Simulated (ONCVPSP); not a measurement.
How hard is this Hg ONCV potential?

ONCVPSP 4.0.1 input, shortened (lines: element, Z, core and valence counts, functional; n l f; lmax; l rc ep ncon nbas qcut; lloc lpopt rc5 dvloc0; l nproj debl; icmod fcfact rcfact), BLYP, fully relativistic:

```
  Hg 80.00   10    5  -106131      upf
    1    0    2.00
    2    0    2.00
    2    1    6.00
    3    0    2.00
    3    1    6.00
    3    2   10.00
    4    0    2.00
    4    1    6.00
    4    2   10.00
    4    3   14.00
    5    0    2.00
    5    1    6.00
    5    2   10.00
    6    0    1.75
    6    1    0.25
    2
    0    1.65    0.00    4    8    5.50
    1    1.45    0.00    3    6    8.70
    2    1.30    0.00    3    6    6.40
    4    3    0.85    0.00
    0    2    1.40
    1    2    1.70
    2    1    4.00
    2    0.20    1.05
```

Open shells are filled in proportion to 2j + 1.

Problem. For each optimised wave give the share of its norm inside rc, the residual kinetic energy above qcut (Ha) and the cutoffs (Ha) for errors of 10, 1, 0.1 and 0.01 mHa per electron.

Solution.

```
    wave  norm inside rc  residual KE  10 mHa  1 mHa  0.1 mHa  0.01 mHa
      5s           0.984      2.3e-04     7.1    9.2     37.9      67.5
      6s           0.114      7.8e-04     6.2   14.1     54.7      86.1
5p j=3/2           0.860      8.7e-06    12.4   26.8     32.5      38.6
6p j=3/2           0.015      1.0e-06     7.5   11.9     26.9      33.2
5p j=1/2           0.918      5.7e-06    14.2   17.7     29.8      35.8
6p j=1/2           0.022      1.7e-06    10.3   14.1     25.3      33.5
5d j=5/2           0.420      9.7e-04    16.2   20.5     34.7      62.9
5d j=3/2           0.462      1.9e-03    17.2   22.1     52.1      73.9
```

The occupied waves need 27 Ha and 55 Ha for 1 and 0.1 mHa. Note: no bound ghost flagged; GHOST(+) flagged for s at 25.0 eV. 1 of 4 tests not solved or not reliable.

Timing: the ONCVPSP run behind this took 7.5 s (wall time) on one thread (processor not recorded).
